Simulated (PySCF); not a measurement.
The PySCF input:
```python
from pyscf import gto, scf, dft

mol = gto.Mole()
mol.atom = '''
    C     0.00115726    0.01003220    0.11038988
    C     0.01388675    0.12038277    1.32463807
    C    -0.01295680   -0.11232118   -1.23593195
    H     0.02483153    0.21526197    2.36864642
    H     0.90225786   -0.24555186   -1.78366465
    H    -0.93961264   -0.07827287   -1.77955781
'''
mol.basis = '3-21g'
mol.spin = 1
mol.verbose = 4
mol.build()

mf = dft.UKS(mol)
mf.xc = 'blyp'
mf.kernel()
```

Question: What does this run give for the <S^2>, total energy, HOMO energy, number of basis functions, nuclear repulsion energy?

Answer: 
```json
{
  "<S^2>": "0.761",
  "total_energy": "-115.3114 Eh",
  "HOMO energy": "-4.47 eV",
  "number_of_basis_functions": "33",
  "nuclear_repulsion_energy": "53.8286 Eh"
}
```

These values belong to the state on which the SCF converged, which isn't shown to be the lowest.
